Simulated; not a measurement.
Consider the substitution at a C–Sb bond: `[CH3][SbH2]` + `[CH3][In]([NH2])[OH]` → `C[O][In]([CH3])[NH2]` + `[SbH3]`.

Gas-phase electronic energies from the program, PBE0-D4/def2-TZVP geometries. CBS: MP2 limit from def2 TZ/QZ plus the TZ coupled-cluster correction, frozen cores. DFT in def2-TZVPP. Elements past krypton have def2 core potentials. For In, Sb outer-core shells are correlated without core-valence functions, which leaves a few kJ/mol of doubt a bond. One conformer a species, not always the lowest.

```json
{"level": "BLYP-D4", "ΔE (kcal/mol)": "16.6"}
{"level": "ωB97M-V", "ΔE (kcal/mol)": "17.7"}
{"level": "CAM-B3LYP", "ΔE (kcal/mol)": "16.3"}
{"level": "CCSD/def2-SVP", "ΔE (kcal/mol)": "11.5"}
```

(1) What does CCSD(T)/CBS give? (Best estimate.)

Largest T1 diagnostic among the species: 0.015.

## Answers

(1) Computed: +19.6 kcal/mol. The listed levels differ from it by -3.0, -1.9, -3.3, -8.1 kcal/mol.

In def2-TZVPP, CCSD(T) changes the Hartree–Fock value by +2.6 kcal/mol (the triples alone add +0.3 kcal/mol) and MP2 changes it by +5.1 kcal/mol. Leaving LDA and LC-ωPBE aside and taking each functional with its dispersion term where it has one, the values, not all of them listed here, spread over 2.6 kcal/mol, from B97M-V to PBE-QIDH. LDA lies −1.9 kcal/mol from PBE without D4.

CCSD(T)/CBS has its own doubt, a few kJ/mol and more with outer-core shells, so smaller differences from it don't rank the levels.

Wall times of runs on species here (4 to 13 atoms): BLYP-D4/def2-TZVPP single point (4 runs), 0.35 to 5.5 s each on 2 to 4 threads, plus one NVIDIA H100 GPU for one of the runs; PBE0-D4/def2-TZVP vibrational analysis (4 runs), 3.5 s to 2.6 min each on 2 to 4 threads, plus one NVIDIA H100 GPU for one of the runs. They ran on AMD EPYC 7R13 or Arm Neoverse V2 (where recorded). Some hosts and some GPUs were shared with other jobs. The program was a development build.
